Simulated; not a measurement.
Results at the PBE0-D4/def2-TZVP geometry: HOMO–LUMO gap (B3LYP/def2-TZVPP) 5.48 eV; LUMO energy (PBE/def2-TZVPP) -1.27 eV; HOMO–LUMO gap (PBE/def2-TZVPP) 4.10 eV.

Each molecule was computed in one conformer, which needn't be the lowest.

Problem. Which molecule gave them?
A. `CC([SiH3])BCl`
B. `C=NB(F)F`
C. `CC(C)C(N)=O`
D. `CC[SiH2][TeH]`

Solution. D. The others give `CC([SiH3])BCl`: 6.45, -2.28, 4.61; `CC(C)C(N)=O`: 7.40, -0.26, 5.35; `C=NB(F)F`: 6.10, -2.52, 4.00.

B3LYP here is the variant with VWN-RPA as its local correlation; programs differ in this.

Wall-clock times of runs on species here: PBE0-D4/def2-TZVP vibrational analysis (2 runs), 74 to 82 s each. They ran on 2 threads of AMD EPYC 7R13 or Arm Neoverse V2, plus one NVIDIA H100 GPU for one of the runs. Shared hosts and GPUs; development build.
